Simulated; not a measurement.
The numbers below are computed, except where a source is named.
Species: the einsteinium ion Es3+. Configuration: [Rn] 5f10. Level of theory: Dirac Kohn-Sham, PBE, spin-unpolarised, spherical densities, finite nucleus; open shells fill j = l - 1/2 first; Fermi nuclear charge, rms radius 5.85 fm (estimated from 0.836 A^(1/3) + 0.57 fm) (a radial shooting solver on a logarithmic mesh with Libxc functionals).

X-ray form factor f0, the Fourier transform of the density (f0(0) = 96):

sin(theta)/lambda (1/angstrom)  f0 (electrons)
0.05                                    95.116
0.1                                     92.613
0.15                                    88.879
0.2                                     84.409
0.25                                    79.668
0.3                                     75.002
0.4                                     66.614
0.5                                     59.732
0.6                                     54.098
0.8                                     45.349
1                                       38.814
1.25                                    32.557
1.5                                     27.535
2                                       20.037

Time and hardware: the run behind this took 0.18 s on one thread of Arm Neoverse V2. The host was shared, so the time is rough.
